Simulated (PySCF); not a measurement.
F₄MoO, charge +1, doublet, at a GFN2-xTB geometry (such geometries of metal compounds can be far from the true shape) (the multiplicity is a formal guess) (core potentials on Mo).

Input for PySCF:
```python
from pyscf import gto, scf, dft

mol = gto.M(
    atom='''
Mo    0.047004   -0.025919    0.044290
O     1.177714   -0.649422    1.109724
F    -1.151938    0.635209   -1.085436
F     0.024902    1.543591    0.788292
F     1.035474   -0.292906   -1.358933
F    -1.174645   -1.187673    0.462968
''',
    basis='def2-sv(p)',
    ecp={'Mo': 'def2-sv(p)'},
    charge=1,
    spin=1,
    verbose=4,
)

mf = dft.UKS(mol)
mf.xc = 'wb97x'
mf = mf.density_fit(auxbasis='def2-universal-jkfit')
mf.kernel()
mf.analyze()
```

### Question
What does this run give for the HOMO energy, nuclear repulsion energy, total energy, number of basis functions, <S^2>?

### Answer

```yaml
HOMO energy: -21.46 eV
nuclear_repulsion_energy: 341.5329 Eh
total_energy: -541.889287 Ha
number_of_basis_functions: 94
"<S^2>": 0.773
```

These values belong to the state on which the SCF converged, which isn't shown to be the lowest.

### Question
Roughly what does it cost on one core?

### Answer
very roughly 12 core-seconds.
